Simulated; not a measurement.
Geometry optimisation, DFT PBE, scalar-relativistic, plane waves, PAW.

Input file:

```yaml
crystal:
  lattice:
    - [6.92, 0.0, 0.0]
    - [3.46, 5.992896, 0.0]
    - [0.0, 0.0, 17.53254]
  atoms:
    - { symbol: Tl, position: [0.0, 0.0, 0.0570368] }
    - { symbol: Tl, position: [0.5, 0.0, 0.0570368] }
    - { symbol: Tl, position: [1.0e-08, 0.49999998, 0.0570368] }
    - { symbol: Tl, position: [0.50000001, 0.49999998, 0.0570368] }
    - { symbol: Tl, position: [-0.16666666, 0.33333332, 0.21481599] }
    - { symbol: Tl, position: [0.33333334, 0.33333332, 0.21481599] }
    - { symbol: Tl, position: [-0.16666665, 0.8333333, 0.21481599] }
    - { symbol: Tl, position: [0.33333335, 0.8333333, 0.21481599] }
    - { symbol: Tl, position: [0.0, 0.0, 0.37259519] }
    - { symbol: Tl, position: [0.5, 0.0, 0.37259519] }
    - { symbol: Tl, position: [1.0e-08, 0.49999998, 0.37259519] }
    - { symbol: Tl, position: [0.50000001, 0.49999998, 0.37259519] }
    - { symbol: C, position: [0.25000001, 0.74999997, 0.45586892] }
    - { symbol: H, position: [-0.16666665, 0.8333333, 0.35491378] }
basis:
  ecutwfc: 420.0
kpoints:
  mp_grid: { grid: [4, 4, 1] }
hamiltonian:
  xc: pbe
scf:
  occupations: { method: fermi_dirac, width: 0.1 }
  lower_state_search: "off"
relax:
  f_tol: 0.03
  max_steps: 60
  adjacent_minimum: "off"
  constraints: [{ sites: [0, 1, 2, 3] }]
```

Launched with:

```bash
$ dft run input.yaml --threads 4 --pin off --max-ram 10240MiB --backend cpu --events-out ev --progress --plain --runs-dir out
```

Task: Where does it end, and by what steps?

Result: The forces met the threshold. The force dipped under the threshold on the way, but the program's further checks kept it going. Limits of this set-up: coarse k mesh, thin slab, slab without dipole correction, odd electron count without spin, a typed lattice constant that wasn't relaxed here. After 34 steps the energy has fallen by 1.708 eV; Tl10 moved furthest, 2.83 Å. Parted: Tl9–H14 (2.02 → 3.21 Å), Tl10–H14 (2.02 → 2.70 Å), Tl11–H14 (2.02 → 2.44 Å). Joined: Tl7–Tl12 (4.86 → 3.25 Å), Tl10–C13 (3.33 → 2.46 Å), Tl11–C13 (3.33 → 2.36 Å), Tl12–H14 (4.01 → 2.07 Å).

```tsv
step	energy less start (eV)	largest force component (eV/Å)	accepted
0	0.0000	0.840	yes
2	-0.6156	0.353	yes
4	-1.0181	0.242	yes
6	-1.2114	0.171	yes
8	-1.2996	0.111	yes
10	-1.3776	0.082	yes
12	-1.4625	0.178	yes
14	-1.5248	0.070	yes
16	-1.5504	0.105	yes
18	-1.5821	0.072	yes
20	-1.5999	0.077	yes
22	-1.6092	0.123	yes
24	-1.6217	0.050	yes
26	-1.6441	0.172	yes
28	-1.6824	0.158	yes
30	-1.6891	0.139	no
32	-1.7040	0.019	yes
34	-1.7075	0.022	yes
```

```xyz
14
Lattice="6.9200 0.0000 0.0000 3.4600 5.9929 0.0000 0.0000 0.0000 17.5325" Properties=species:S:1:pos:R:3
Tl 0.000 0.000 1.000
Tl 3.460 0.000 1.000
Tl 1.730 2.996 1.000
Tl 5.190 2.996 1.000
Tl 0.121 2.128 3.996
Tl 3.541 2.094 4.120
Tl 1.831 5.194 3.978
Tl 5.235 5.105 4.079
Tl 0.862 0.810 7.022
Tl 3.623 0.087 9.358
Tl 3.806 3.309 7.932
Tl 7.203 4.133 6.634
C 5.443 5.002 7.870
H 1.902 4.818 7.725
```

Whether the end is a true minimum wasn't checked by a vibrational analysis.

Time of the run: 2.2 min on 4 threads of AMD EPYC 9R45 96-Core Processor (Zen 5), on a shared host, peak memory 1.8 GiB.
